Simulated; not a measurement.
The same group exchange along the group B, Al, Ga, In.

Calculated with an electronic-structure code (gas phase, PBE0-D4/def2-TZVP geometries, no zero-point term in ΔE). CCSD(T)/CBS adds triple-zeta CCSD(T) − MP2 to the extrapolated MP2 energy (def2 sets, frozen cores). def2 core potentials past Kr. For Ga, In outer-core shells are correlated without core-valence functions, which leaves a few kJ/mol of doubt a bond. Scalar relativity is left out up to krypton. One conformer a species, not always the lowest.

Task: Order these by ΔE at CCSD(T)/CBS, lowest first. (An estimate is asked.)
A. `C[NH][Al]([Cl])[Cl]` + `CC(C)C` → `[CH3][Al]([Cl])[Cl]` + `CNC(C)C`
B. `CNB(Cl)Cl` + `CC(C)C` → `CB(Cl)Cl` + `CNC(C)C`
C. `C[NH][Ga]([Cl])[Cl]` + `CC(C)C` → `[CH3][Ga]([Cl])[Cl]` + `CNC(C)C`
D. `C[NH][In]([Cl])[Cl]` + `CC(C)C` → `[CH3][In]([Cl])[Cl]` + `CNC(C)C`

Result: D (+30.2 kJ/mol), C (+57.7 kJ/mol), A (+102.9 kJ/mol), B (+139.8 kJ/mol).

Largest T1 diagnostic: 0.013, for `C[NH][In]([Cl])[Cl]`.

Wall-clock times of runs on species here: PBE0-D4/def2-TZVP vibrational analysis (10 runs), 49 s to 3.5 min each. They ran on 4 threads of various Arm Neoverse and Intel Xeon processors (where recorded). Some shared hosts; development build.
